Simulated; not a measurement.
The gradient vanishes at this geometry of C3H10Ga2, reached from a start meant as C3H10Ga2 (point group C1).

```xyz
15

C     -0.7971     1.6396    -0.1215
Ga    -1.0873    -1.2907     0.8159
C     -0.4626     0.2112    -0.4143
C      0.3143    -0.1047    -1.4778
Ga     1.6014    -0.4856     0.5467
H     -1.8670     1.7893    -0.3032
H     -0.2421     2.3453    -0.7478
H     -0.6302     1.8887     0.9286
H      0.6230    -1.5590     1.4041
H     -1.3358    -2.6495     0.0769
H     -1.8080    -0.8164     2.1210
H      0.4774    -1.1360    -1.7790
H      0.7195     0.6559    -2.1476
H      2.6534    -1.3197    -0.2465
H      1.8413     0.8316     1.3446
```
Charge 0, spin multiplicity 1.

Problem. Minimum or saddle, according to PBE0/def2-TZVP, restricted?

Solution. Minimum. Vibrational wavenumbers (cm⁻¹): 121, 124, 144, 171, 197, 216 (the lowest ones). Another start of this set ends 27.7 kcal/mol lower at this level (the intended structure, SMILES [CH3][Ga]([CH3])[CH2][GaH2]; C1).
